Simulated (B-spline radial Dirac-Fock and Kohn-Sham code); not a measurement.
## Elastic scattering of 16.8 keV electrons by the Ds atom

Model: relativistic (Dirac) partial waves in the static field of the Dirac-Fock atom with Furness-McCarthy exchange, without polarisation or absorption potentials. Program: a radial atomic solver.

The run's input, task.json:

```json
{"items": [{
  "Z": 110,
  "q": 0,
  "cfg": [[1, 0, 2], [2, 0, 2], [2, 1, 6], [3, 0, 2], [3, 1, 6], [3, 2, 10], [4, 0, 2], [4, 1, 6], [4, 2, 10], [4, 3, 14], [5, 0, 2], [5, 1, 6], [5, 2, 10], [5, 3, 14], [6, 0, 2], [6, 1, 6], [6, 2, 9], [7, 0, 1]],
  "A": 282,
  "rrms": 6.0522,
  "do": "elastic",
  "energies": [[16800.0, 0]],
  "theta": [0, 10, 20, 30, 40, 50, 60, 70, 80, 90, 100, 110, 120, 130, 140, 150, 160, 170, 180]
}]}
```

Run with: `python xray2_run.py task.json out`

| θ (°) | dσ/dΩ (Å²/sr) | Sherman function |
| --- | --- | --- |
| 0 | 110 | 0.000 |
| 10 | 0.728 | -0.002 |
| 20 | 0.0971 | 0.012 |
| 30 | 0.0286 | 0.026 |
| 40 | 0.0128 | -0.039 |
| 50 | 0.00734 | -0.118 |
| 60 | 0.00481 | -0.085 |
| 70 | 0.00328 | 0.075 |
| 80 | 0.00219 | 0.294 |
| 90 | 0.00140 | 0.460 |
| 100 | 0.000921 | 0.375 |
| 110 | 0.000769 | -0.102 |
| 120 | 0.000922 | -0.514 |
| 130 | 0.00131 | -0.566 |
| 140 | 0.00185 | -0.459 |
| 150 | 0.00241 | -0.328 |
| 160 | 0.00290 | -0.208 |
| 170 | 0.00323 | -0.100 |
| 180 | 0.00334 | 0.000 |

The total elastic cross section is 0.840 Å², the first transport cross section 0.0329 Å² and the second, weighted with (3/2) sin²θ, 0.0527 Å². The mean deflection is ⟨1 − cos θ⟩ = 0.0391, and 1.1 % of the collisions scatter beyond 90°.

On this grid of angles the cross section has a minimum near 110°.

Phase shifts modulo π (rad) for κ = −1 to −5: -1.208, -0.171, -1.498, 0.674, -0.037.

Values without a named source are computed, but for edge energies of neutral atoms, which are taken from tables.
